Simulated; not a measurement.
Input:

Input:
```yaml
crystal:
  periodic: [false, false, false]
  atoms:
    - {symbol: C, position_ang: [1.30511154, -0.19030126, 0.16000243]}
    - {symbol: C, position_ang: [0.10291222, -0.01500586, 0.01261670]}
    - {symbol: C, position_ang: [-1.21447998, 0.17708606, -0.14889130]}
    - {symbol: H, position_ang: [2.36004904, -0.34412407, 0.28933434]}
    - {symbol: H, position_ang: [-1.58759968, 1.04652208, -0.68808273]}
    - {symbol: H, position_ang: [-1.93371204, -0.53307168, 0.25638137]}
basis:
  gaussian:
    orbitals: def2-TZVPD
hamiltonian:
  xc: {name: B97M-V}
total_charge: 1
output: {forces: true}
```

Question: What final total energy does it print?

Answer: -115.73313 Eh (B97M-V/def2-TZVPD). The basis has 138 functions.
